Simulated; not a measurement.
The numbers below are computed, except where a source is named.
All-electron atom: Lr2+ in [Rn] 5f14 7s1. Code: a radial shooting solver on a logarithmic mesh with Libxc functionals. Model: scalar-relativistic Kohn-Sham, PBE, spin-polarised, spherical densities, point nucleus; open shells are filled with parallel spins first (spin-orbit coupling, left out, can overturn this in heavy ions).

Normalised radial functions P(r) = r R(r), r in bohr:

```
   r/bohr * 6s down (the largest magnitude, 0.987, reaches the edge; | marks zero)
 0.001249                             |  *
 0.001986                             |   *
 0.003183                             |   *
 0.005104                             |   *
 0.008182                             |  *
  0.01301                            *|
  0.02086                        *    |
  0.03345                       *     |
  0.05362                             |*
  0.08528                             |        *
   0.1367                             *
   0.2192                 *           |
   0.3514                             |          *
   0.5589                             |        *
    0.896  *                          |
    1.437      *                      |
    2.303                        *    |
    3.663                             *
    5.872                             *
    9.414                             *
```

6s down: eigenvalue -87.560 eV, 5 radial nodes at r = 0.0123, 0.0522, 0.135, 0.294, 0.624 bohr, <r> = 1.17 bohr, 90 % of the charge inside 1.66 bohr.

Run time: the run behind this needed 0.38 s (wall time) on one thread (processor not recorded).
